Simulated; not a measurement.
No XXXIX, configuration [Kr] 4d10 4f14 5s2 5p2. Calculated with a radial shooting solver on a logarithmic mesh with Libxc functionals: non-relativistic Kohn-Sham, LB94 model potential, spin-polarised, spherical densities, point nucleus; open shells are filled with parallel spins first (spin-orbit coupling, left out, can overturn this in heavy ions); relativity is left out, which matters for an element this heavy.

Unscreened Slater integrals over Kohn-Sham orbitals (cm^-1). They are taken over the spin-up orbitals. Empty in this configuration: 5d.

| integral | value |
|---|---|
| F0(5p,5p) | 338210 |
| F2(5p,5p) | 181330 |
| F0(5p,5s) | 340150 |
| G1(5p,5s) | 234610 |
| F0(5p,4f) | 416760 |
| F2(5p,4f) | 133170 |
| G2(5p,4f) | 36822 |
| G4(5p,4f) | 35830 |
| F0(5p,4d) | 411240 |
| F2(5p,4d) | 140570 |
| G1(5p,4d) | 39283 |
| G3(5p,4d) | 40115 |
| F0(5p,5d) | 334680 |
| F2(5p,5d) | 177490 |
| G1(5p,5d) | 224870 |
| G3(5p,5d) | 144540 |
| F0(5s,5s) | 342180 |
| F0(5s,4f) | 419920 |
| G3(5s,4f) | 36781 |
| F0(5s,4d) | 414320 |
| G2(5s,4d) | 40858 |
| F0(5s,5d) | 336540 |
| G2(5s,5d) | 175710 |
| F0(4f,4f) | 706200 |
| F2(4f,4f) | 373330 |
| F4(4f,4f) | 243370 |
| F6(4f,4f) | 177970 |
| F0(4f,4d) | 669270 |
| F2(4f,4d) | 332580 |
| F4(4f,4d) | 215210 |
| G1(4f,4d) | 342750 |
| G3(4f,4d) | 235010 |
| G5(4f,4d) | 172180 |
| F0(4f,5d) | 412050 |
| F2(4f,5d) | 129070 |
| F4(4f,5d) | 66463 |
| G1(4f,5d) | 36269 |
| G3(4f,5d) | 39780 |
| G5(4f,5d) | 34116 |
| F0(4d,4d) | 648040 |
| F2(4d,4d) | 332330 |
| F4(4d,4d) | 225610 |
| F0(4d,5d) | 406450 |
| F2(4d,5d) | 135830 |
| F4(4d,5d) | 70995 |
| G0(4d,5d) | 33269 |
| G2(4d,5d) | 42122 |
| G4(4d,5d) | 36555 |
| F0(5d,5d) | 331500 |
| F2(5d,5d) | 174580 |
| F4(5d,5d) | 121360 |

Derived for the open shells (J is the average intra-shell exchange parameter used in DFT+U). 5p: J = F2/5 = 36270 cm^-1.

Cost: the calculation behind this needed 0.2 s (wall time) on one thread (processor not recorded).
